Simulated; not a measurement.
The gradient vanishes at this geometry of Ru(O)4.

```xyz
5

Ru     0.0000     0.0000     0.0000
O      1.1733     0.6670    -1.0000
O      0.7418    -0.8660     1.2333
O     -0.9799    -1.0290    -0.8956
O     -0.9352     1.2281     0.6622
```
Charge 0, spin multiplicity 1.

Minimum or saddle, according to r2SCAN/def2-TZVP with def2 ECPs, unrestricted?

Minimum. Vibrational wavenumbers (cm⁻¹): 339, 339, 365, 365, 365, 975 (the lowest ones). No other multiplicity that converged ends lower. At this point <S²> = 0.00. Spin–orbit coupling is left out, which matters for heavy atoms.
